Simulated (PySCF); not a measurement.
C2H9ClGeOSi

The system: C2H9ClGeOSi, a small molecule; neutral, singlet. The structure, one conformer, was relaxed in the gas phase by PBE0-D3(BJ)/def2-SVP. No frequency run checks that it is a minimum.

SMILES: C[O][GeH]([Cl])[CH2][SiH3]

```csv
atom,x (Å),y (Å),z (Å)
Ge1,-0.622,0.266,1.386
C2,1.158,0.789,0.815
Si3,1.543,0.695,-1.029
Cl4,-1.991,1.747,0.586
O5,-1.144,-1.307,0.778
C6,-1.493,-1.541,-0.561
H7,-0.810,0.183,2.904
H8,1.885,0.175,1.373
H9,1.286,1.832,1.150
H10,0.453,1.328,-1.828
H11,2.828,1.405,-1.311
H12,1.688,-0.730,-1.453
H13,-0.604,-1.669,-1.205
H14,-2.079,-2.472,-0.607
H15,-2.110,-0.727,-0.981
```

Shieldings: GIAO PBE0/pcSseg-1. Shifts are against computed references at the same level: C TMS (σ 184.4 ppm), H TMS (σ 31.27 ppm), Si TMS (σ 352.0 ppm). Core levels by delta-SCF with SCAN, pcX-2 on the ionised atom and pcseg-1 elsewhere, spin-free X2C (2p3/2 is the spin-free 2p value less a third of a first-order spin-orbit splitting); from the vacuum level, for chosen atoms.

(1) Give the NMR and core-level values of the distinct atoms.

(2) Which of C2, C6 holds its core electrons tightest, and by how much against the loosest?

(3) By CAM-B3LYP/def2-SVPD (TDDFT singlets, Tamm-Dancoff triplets, ionisation by delta-SCF), where does absorption start, and what does vertical ionisation take?

Results:

(1) 
```csv
atoms,bonded to,σ (ppm),δ (ppm),core level (eV)
Ge1,1 C + 1 Cl + 1 O + 1 H,1245.7,-,-
C2,1 Ge + 1 Si + 2 H,182.8,1.6,1s 290.40
Si3,1 C + 3 H,422.2,-70.2,2p3/2 106.92
Cl4,1 Ge,945.4,-,2p3/2 205.37
O5,1 C + 1 Ge,291.3,-,1s 537.74
C6,1 O + 3 H,130.5,53.9,1s 292.18
H7,1 Ge,25.50,5.77,-
H8,1 C,30.91,0.36,-
H9,1 C,31.03,0.24,-
H10 H11 H12,1 Si,27.07,4.20,-
H13 H14 H15,1 C,27.51,3.76,-
```

Values are those of this one static structure, with the three H of a rotating XH3 group averaged; atoms that internal rotation interchanges would show their mean in an NMR spectrum.

(2) C6 (bonded to 1 O + 3 H), by 1.78 eV over C2 (bonded to 1 Ge + 1 Si + 2 H).

(3) The lowest singlet lies at 7.19 eV (f 0.033), the lowest triplet at 6.73 eV; vertical ionisation takes 10.15 eV.

Shieldings and excitations lack spin-orbit coupling, which matters at and next to atoms heavier than Zn.

Timing: 3 timed runs behind this (inputs of 15 atoms) took 35 s to 4.8 min of wall time each, on one thread of Arm Neoverse V1. Among them: PBE0/pcSseg-1 NMR shielding, 35 s; TDDFT CAM-B3LYP/def2-SVPD, 4.8 min. Each time covers all that its run computed. The hosts were shared, so the times are rough.
